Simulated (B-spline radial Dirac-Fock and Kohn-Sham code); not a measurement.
**Elastic scattering of 109 eV electrons by atomic polonium**

Level of theory: relativistic (Dirac) partial waves in the static field of the Dirac-Fock atom with Furness-McCarthy exchange, without polarisation or absorption potentials; a radial atomic solver. Below a few hundred eV the neglected polarisation potential matters, most of all at small angles.

| θ (°) | dσ/dΩ (a₀²/sr) | Sherman function |
| --- | --- | --- |
| 0 | 64.9 | 0.000 |
| 0.5 | 64.8 | 0.000 |
| 1 | 64.6 | -0.001 |
| 2 | 63.6 | -0.001 |
| 4 | 60.0 | -0.003 |
| 8 | 47.9 | -0.005 |
| 12 | 34.3 | -0.007 |
| 16 | 23.3 | -0.005 |
| 24 | 11.8 | 0.022 |
| 32 | 7.21 | 0.073 |
| 45 | 2.69 | 0.156 |
| 60 | 0.959 | -0.077 |
| 75 | 1.35 | -0.218 |
| 90 | 1.40 | -0.124 |
| 105 | 0.660 | 0.014 |
| 120 | 0.203 | 0.302 |
| 135 | 0.153 | 0.021 |
| 150 | 0.246 | -0.188 |
| 165 | 0.904 | -0.041 |
| 180 | 1.43 | 0.000 |

Task: What integrated cross sections go with this distribution?

Result: The total elastic cross section is 31.5 a₀², the first transport cross section 10.1 a₀² and the second, weighted with (3/2) sin²θ, 16.0 a₀². The mean deflection is ⟨1 − cos θ⟩ = 0.319, and 10 % of the collisions scatter beyond 90°.

On this grid of angles the cross section has minima near 60°, 135°, from interference among the few low partial waves with large phase shifts.

Values without a named source are computed, but for edge energies of neutral atoms, which are taken from tables.
